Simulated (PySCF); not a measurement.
Ga(H)(OH)2(OH2) (GaH₅O₃), SMILES O.[OH][GaH][OH] (of its parts, which are bonded in the computed structure), neutral, multiplicity 1.

Coordinates come from a ωB97X-D3(BJ)/def2-SVP optimisation. Other conformers were not sampled.

Method: HF/def2-TZVP (PySCF).

Symmetry labels are those of the subgroup Cs that the program uses (full group Cs).

**Question.** List the valence orbital energies around the gap with their symmetry. (Estimate from the structure and the level; the computed values follow.)

**Answer.** 
```
orbital  symmetry  energy (eV)
-------  --------  -----------
HOMO−7         A'       -17.82
HOMO−6         A"       -16.59
HOMO−5         A'       -15.80
HOMO−4         A'       -14.83
HOMO−3         A"       -13.48
HOMO−2         A'       -13.04
HOMO−1         A"       -12.59
HOMO           A'       -11.94
LUMO           A'         3.10
LUMO+1         A'         3.44
LUMO+2         A"         3.63
LUMO+3         A'         5.15
```
